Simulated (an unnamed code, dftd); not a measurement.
Reaction: H5Si2OF (SMILES [SiH3]O[SiH2]F) → H3SiO (SMILES [O][SiH3], doublet) + SiH2F (SMILES [SiH2]F, doublet) (the O-Si bond breaks)
Each species at its own B3LYP-D3(BJ)/def2-TZVP minimum (unnamed code), one conformer.

Wanted: bond dissociation energy (enthalpy at 298 K, B3LYP-D3(BJ) rigid-rotor harmonic-oscillator terms), in kcal/mol. UHF or UKS for unpaired electrons; spin-orbit terms are left out. Cores are frozen in correlated methods. Rows without X2C or -DK are non-relativistic. CBS(X,Y): correlation extrapolated as X^-3, Hartree-Fock from the larger set. A bracket is a step between two methods taken in the basis named. The functionals are non-relativistic, so their misses hold any scalar relativity. 'core' is core correlation in cc-pwCVTZ (1s frozen past Ne), 'X2C' scalar relativity in cc-pVTZ-DK, both at CCSD(T).

| level | program | bond dissociation energy (kcal/mol) | difference against the last row |
|---|---|---|---|
| PBE-D3(BJ)/def2-TZVPD | unnamed code + dftd3 | 126.6 | -13.5 |
| PBE/def2-TZVPD | unnamed code | 125.2 | -14.9 |
| B3LYP-D3(BJ)/def2-TZVPD | unnamed code + dftd3 | 130.5 | -9.6 |
| B3LYP-D4/def2-TZVPD | unnamed code + dftd4 | 130.7 | -9.4 |
| PBE0-D4/def2-TZVPD | unnamed code + dftd4 | 130.4 | -9.7 |
| MP2/cc-pV(T+d)Z | unnamed code | 145.9 | 5.8 |
| CCSD(T)/CBS(cc-pV(T+d)Z,cc-pV(Q+d)Z) + core + X2C | unnamed code | 140.4 | 0.3 |
| CCSDT(Q)/cc-pV(D+d)Z | unnamed code | 127.1 | -13.0 |
| CCSD(T)/CBS(cc-pV(T+d)Z,cc-pV(Q+d)Z) + [CCSDT(Q) - CCSD(T)]/cc-pV(D+d)Z + core + X2C | unnamed code | 140.1 | 0.0 |
